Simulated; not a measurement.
Relaxation of CH$_{5}$AlCl$_{2}$ (9 atoms, charge 0, multiplicity 1), to a largest force component of 0.03 eV/Å in at most 50 steps.

Theory: RHF/def2-SVP.

```xyz
9
Properties=species:S:1:pos:R:3
Al 0.009 0.182 0.192
C 0.010 0.164 2.151
H -0.931 -0.223 2.549
H 0.835 -0.437 2.541
H 0.136 1.176 2.552
Cl 1.797 0.082 -0.911
Cl -1.762 0.405 -0.920
H -0.291 -2.488 0.822
H -0.230 -2.004 1.341
```

Task: Where does it end, and by what steps?

Result: It converged. The force dipped under the threshold on the way, but the program's further checks kept it going. After 26 steps the energy has fallen by 0.195 eV; H9 moved furthest, 1.00 Å.

| step | energy less start (eV) | largest force component (eV/Å) | accepted |
| --- | --- | --- | --- |
| 0 | 0.0000 | 1.140 | yes |
| 1 | -0.1166 | 0.355 | yes |
| 2 | -0.1523 | 0.575 | yes |
| 3 | -0.1739 | 0.137 | yes |
| 4 | -0.1579 | 0.493 | no |
| 5 | -0.1804 | 0.202 | yes |
| 6 | -0.1841 | 0.013 | yes |
| 7 | -0.1845 | 0.298 | yes |
| 8 | -0.1857 | 0.071 | yes |
| 9 | -0.1863 | 0.064 | yes |
| 10 | -0.1578 | 1.208 | no |
| 11 | -0.1881 | 0.050 | yes |
| 12 | -0.1809 | 0.678 | no |
| 13 | -0.1894 | 0.039 | yes |
| 14 | -0.1899 | 0.216 | yes |
| 15 | -0.1909 | 0.154 | yes |
| 16 | -0.1912 | 0.230 | yes |
| 17 | -0.1932 | 0.061 | yes |
| 18 | -0.1935 | 0.074 | yes |
| 19 | -0.1940 | 0.052 | yes |
| 20 | -0.1939 | 0.209 | no |
| 21 | -0.1946 | 0.010 | yes |
| 22 | -0.1945 | 0.170 | no |
| 23 | -0.1949 | 0.024 | yes |
| 24 | -0.1950 | 0.135 | yes |
| 25 | -0.1953 | 0.049 | yes |
| 26 | -0.1954 | 0.024 | yes |

```xyz
9
Properties=species:S:1:pos:R:3
Al 0.052 0.222 0.323
C 0.044 0.447 2.252
H -0.878 0.071 2.700
H 0.892 -0.059 2.720
H 0.122 1.509 2.506
Cl 1.846 0.064 -0.763
Cl -1.728 0.192 -0.799
H -0.723 -2.737 0.532
H -0.054 -2.852 0.844
```

Time of the run: 47 s on 1 thread of Arm Neoverse V2, with other jobs on the host, peak memory 0.17 GiB.
